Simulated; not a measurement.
A set of 12 reactions (redistribution), with CCSD(T)/CBS values in kJ/mol:

| reaction | ΔE |
| --- | --- |
| `[CH3][V](=[O])([F])[Cl]` + `[CH3][W](=[O])([OH])=[S]` → `[CH3][V]([CH3])(=[O])[F]` + `[O]=[W]([OH])(=[S])[Cl]` | 30.8 |
| `FC[S][SnH2][Cl]` + `C=CC[SiH3]` → `C=[CH][SnH2][Cl]` + `FCSC[SiH3]` | 88.0 |
| `[OH][Zr]([OH])([OH])[Cl]` + `C#[C][InH2]` → `C#[C][Zr]([OH])([OH])[OH]` + `[Cl][InH2]` | 35.1 |
| `[CH3][GeH]([F])[GeH3]` + `C#C[SiH2]C#C` → `C#[C][GeH]([CH3])[F]` + `C#C[SiH2][GeH3]` | 22.2 |
| `N[Si@H](Cl)[Si@@H](N)F` + `[BH2][GeH2][F]` → `N[SiH](Cl)[GeH2][F]` + `B[SiH](N)F` | 1.1 |
| `N[SiH](N)O` + `N[SiH2][NH][InH2]` → `N[SiH2]N[SiH](N)O` + `[NH2][InH2]` | 20.6 |
| `C[Si](O)(Cl)Br` + `O=C=N[SiH](F)Cl` → `O[Si](F)(Cl)Br` + `C[SiH](Cl)N=C=O` | 10.7 |
| `N[Si@H](Cl)[Si@@H](N)F` + `BSC` → `CS[SiH](N)Cl` + `B[SiH](N)F` | 59.6 |
| `C[SiH](O)O[SiH](O)O` + `O[SiH2]N[Si](O)(F)F` → `C[SiH](O)N[SiH2]O` + `O[SiH](O)O[Si](O)(F)F` | 2.7 |
| `O[SiH](P)S` + `[CH3][InH][CH2]Cl` → `[CH3][InH][PH2]` + `O[SiH](S)CCl` | -53.5 |
| `[NH2][AlH][CH]1CC1` + `[CH3][SbH][OH]` → `[CH3][AlH][CH]1CC1` + `[NH2][SbH][OH]` | 81.7 |
| `[Cl][GeH]([Cl])[Cl]` + `[SH][Ge][SH]` → `[SH][GeH]([Cl])[Cl]` + `[SH][Ge][Cl]` | 1.2 |

Program: an electronic-structure code. Geometries: PBE0-D4/def2-TZVP. ΔE: electronic, gas phase. CCSD(T)/CBS is the MP2 limit (def2-TZVPP, def2-QZVPP) plus CCSD(T) − MP2 in def2-TZVPP, frozen cores. DFT in def2-TZVPP. B3LYP here is the variant with VWN-RPA as its local correlation; programs differ in this. def2 core potentials past Kr. For Br, Ge, In, Sb, Sn, V, W, Zr outer-core shells are correlated without core-valence functions, which leaves a few kJ/mol of doubt a bond. Scalar relativity is left out up to krypton. Each species was taken in one conformer, which may not be the lowest. Close contacts that the SMILES don't draw, and that count in the energies: In···N 2.39 Å in `N[SiH2][NH][InH2]`.

(1) Give the mean, mean absolute and largest difference (level minus CCSD(T)/CBS, kJ/mol) for: r2SCAN-D4, B3LYP-D4, ωB97X-V, ωB97M-V, PBE, r2SCAN, PBE0, B3LYP, HF/def2-TZVPP, CCSD/def2-TZVPP, SCS-MP2/def2-QZVPP, HF/CBS(def2), MP2/CBS(def2), CCSD/CBS(def2). (An estimate is asked.)

The largest T1 diagnostic in the set is 0.031, for `[CH3][V](=[O])([F])[Cl]` (customary mark 0.02).

CCSD(T)/CBS is a level of theory with its own doubt, and the functionals carry their triple-zeta basis error, so these figures describe this set and don't rank the functionals.

Results:

(1) The program gave:
```json
{"level": "r2SCAN-D4", "mean": "0.2", "mean absolute": "3.0", "largest": "-8.7"}
{"level": "B3LYP-D4", "mean": "-1.1", "mean absolute": "4.4", "largest": "-16.8"}
{"level": "ωB97X-V", "mean": "-1.3", "mean absolute": "2.1", "largest": "-8.7"}
{"level": "ωB97M-V", "mean": "-1.4", "mean absolute": "2.3", "largest": "-8.3"}
{"level": "PBE", "mean": "-0.7", "mean absolute": "4.6", "largest": "17.7"}
{"level": "r2SCAN", "mean": "0.2", "mean absolute": "3.0", "largest": "8.7"}
{"level": "PBE0", "mean": "-0.6", "mean absolute": "3.3", "largest": "9.9"}
{"level": "B3LYP", "mean": "-1.4", "mean absolute": "4.7", "largest": "-15.7"}
{"level": "HF/def2-TZVPP", "mean": "-2.3", "mean absolute": "4.2", "largest": "-14.3"}
{"level": "CCSD/def2-TZVPP", "mean": "-0.9", "mean absolute": "2.1", "largest": "-4.6"}
{"level": "SCS-MP2/def2-QZVPP", "mean": "-0.2", "mean absolute": "1.4", "largest": "-4.2"}
{"level": "HF/CBS(def2)", "mean": "-2.4", "mean absolute": "4.1", "largest": "-14.9"}
{"level": "MP2/CBS(def2)", "mean": "0.8", "mean absolute": "1.5", "largest": "2.8"}
{"level": "CCSD/CBS(def2)", "mean": "-0.5", "mean absolute": "1.1", "largest": "-3.9"}
```

Wall times of runs on species here (4 to 15 atoms): PBE0-D4/def2-TZVPP single point (46 runs), 0.8 to 7.5 s each on 2 to 4 threads, plus one NVIDIA H100 GPU for 6 of the runs; B3LYP-D4/def2-TZVPP single point (46 runs), 1.1 to 11 s each on 2 to 4 threads, plus one NVIDIA H100 GPU for 6 of the runs; B97M-V/def2-TZVPP single point (32 runs), 2.2 to 21 s each on 2 to 4 threads; wB97M-V/def2-TZVPP single point (46 runs), 3 to 28 s each on 2 to 4 threads, plus one NVIDIA H100 GPU for 6 of the runs; PBE0-D4/def2-TZVP relaxation (46 runs), 4 to 91 s each on 2 to 4 threads, plus one NVIDIA H100 GPU for 8 of the runs; PBE0-D4/def2-TZVP vibrational analysis (32 runs), 5.5 s to 5.3 min each on 2 to 4 threads, plus one NVIDIA H100 GPU for one of the runs. They ran on various AMD EPYC, Arm Neoverse and Intel Xeon processors (where recorded). Some hosts and some GPUs were shared, so the times are rough. The program was a development build.
